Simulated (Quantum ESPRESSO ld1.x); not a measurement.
The berkelium ion Bk6+, configuration [Rn] 5f5. Method: Dirac Kohn-Sham, PBEsol, spin-unpolarised, spherical densities, point nucleus; open shells are shared between the two j in proportion to 2j + 1; computed with ld1.x of Quantum ESPRESSO 7.5. Some entries of the table are withheld. Estimate them.

| orbital | occ. | eigenvalue (eV) | <1/r> (bohr^-1) | <r> (bohr) |
|---|---|---|---|---|
| 1s1/2 | 2 | -132053.412 | 136.1 | 0.01257 |
| 2s1/2 | 2 | -25238.529 | 34.80 | 0.05194 |
| 2p1/2 | 2 | -24370.139 | 34.63 | (1) |
| 2p3/2 | 4 | -19370.468 | 24.23 | (2) |
| 3s1/2 | 2 | -6541.520 | 12.56 | 0.1356 |
| 3p1/2 | 2 | -6148.758 | 12.43 | 0.1271 |
| 3p3/2 | 4 | -4980.636 | 9.675 | 0.1467 |
| 3d3/2 | 4 | -4375.767 | 9.580 | 0.1261 |
| 3d5/2 | 6 | -4146.555 | 9.057 | 0.1318 |
| 4s1/2 | 2 | -1780.191 | 5.386 | 0.2934 |
| 4p1/2 | 2 | -1600.971 | 5.266 | 0.2909 |
| 4p3/2 | 4 | -1288.086 | 4.318 | 0.3288 |
| 4d3/2 | 4 | -1008.172 | 4.144 | 0.3234 |
| 4d5/2 | 6 | -951.817 | 3.960 | 0.3344 |
| 4f5/2 | 6 | -583.150 | 3.714 | 0.3188 |
| 4f7/2 | 8 | -567.804 | 3.645 | 0.3241 |
| 5s1/2 | 2 | -469.692 | 2.433 | 0.5999 |
| 5p1/2 | 2 | -397.251 | 2.320 | 0.6198 |
| 5p3/2 | 4 | -317.691 | 1.964 | 0.6983 |
| 5d3/2 | 4 | -211.978 | 1.753 | 0.7646 |
| 5d5/2 | 6 | -199.928 | 1.683 | 0.7906 |
| 6s1/2 | 2 | -130.045 | 1.075 | 1.259 |
| 6p1/2 | 2 | -106.630 | 0.9803 | (3) |
| 6p3/2 | 4 | -90.548 | 0.8440 | (4) |
| 5f5/2 | 2.14286 | -83.396 | 1.258 | 1.032 |
| 5f7/2 | 2.85714 | -81.485 | 1.233 | 1.051 |
| 6d3/2 | 0 | -60.941 | 0.6804 | 1.884 |
| 6d5/2 | 0 | -59.039 | 0.6584 | 1.941 |
| 7s1/2 | 0 | -53.358 | 0.5209 | 2.514 |

Answer. 
(1) 2p1/2 <r> (bohr): 0.04176
(2) 2p3/2 <r> (bohr): 0.05271
(3) 6p1/2 <r> (bohr): 1.364
(4) 6p3/2 <r> (bohr): 1.542

The run behind this took 1.2 s of wall time on one thread (processor not recorded).
